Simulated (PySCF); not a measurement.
## The 30-electron isoelectronic series, non-relativistic

Calculated with PySCF 2.14 from differences of total energies of unrestricted determinants, without spin-orbit coupling. Each ion has its own even-tempered basis scaled to its charge (17s11p7d4f4g for the first); frozen: [Ne]. Ionisation energies in eV, correlation energies of the ion in mhartree.

| ion | configuration | UHF | LDA | PBE | PBE0 | r2SCAN | MP2 (outer shells) | E_corr MP2 | NIST (with spin-orbit, Breit and QED) |
| --- | --- | --- | --- | --- | --- | --- | --- | --- | --- |
| Cf⁶⁸⁺ | [Ar] 3d10 4s2 (1S) | 4803.2 | 4812.2 | 4813.6 | 4811.3 | 4805.3 | 4807.4 | -1003.6 | 5430 ± 50 (t) |
| Fm⁷⁰⁺ | [Ar] 3d10 4s2 (1S) | 5066.0 | 5075.2 | 5076.6 | 5074.2 | 5068.1 | 5070.2 | -1004.8 | 5760 ± 60 (t) |
| Rf⁷⁴⁺ | [Ar] 3d10 4s2 (1S) | 5605.2 | 5614.8 | 5616.4 | 5613.9 | 5607.3 | 5609.6 | -1010.9 | 6470 ± 90 (t) |
| Sg⁷⁶⁺ | [Ar] 3d10 4s2 (1S) | 5888.2 | 5897.9 | 5899.6 | 5897.0 | 5890.3 | 5892.6 | -1012.3 | 6840 ± 110 (t) |
| Hs⁷⁸⁺ | [Ar] 3d10 4s2 (1S) | 6177.7 | 6187.6 | 6189.3 | 6186.7 | 6179.8 | 6182.2 | -1015.7 | 7230 ± 120 (t) |
| Ds⁸⁰⁺ | [Ar] 3d10 4s2 (1S) | 6473.8 | 6483.9 | 6485.7 | 6483.0 | 6475.9 | 6478.3 | -1018.1 | 7640 ± 150 (t) |

(1) Interpolate the row of No⁷²⁺.

Each ion has its own basis, which adds noise of up to about 0.1 % along the series.

NIST values marked (s) are semi-empirical, (t) theoretical. Open shells are high-spin determinants of the terms that Hund's rules give.

All relativistic terms are absent from the calculated values; where these lie close to NIST, scalar and spin-orbit shifts of opposite sign can cancel.

## Answers

(1) configuration [Ar] 3d10 4s2 (1S); UHF 5335.3; LDA 5344.7; PBE 5346.2; PBE0 5343.7; r2SCAN 5337.4; MP2 (outer shells) 5339.6; E_corr MP2 -1009.1; NIST (with spin-orbit, Breit and QED) 6110 ± 70 (t).
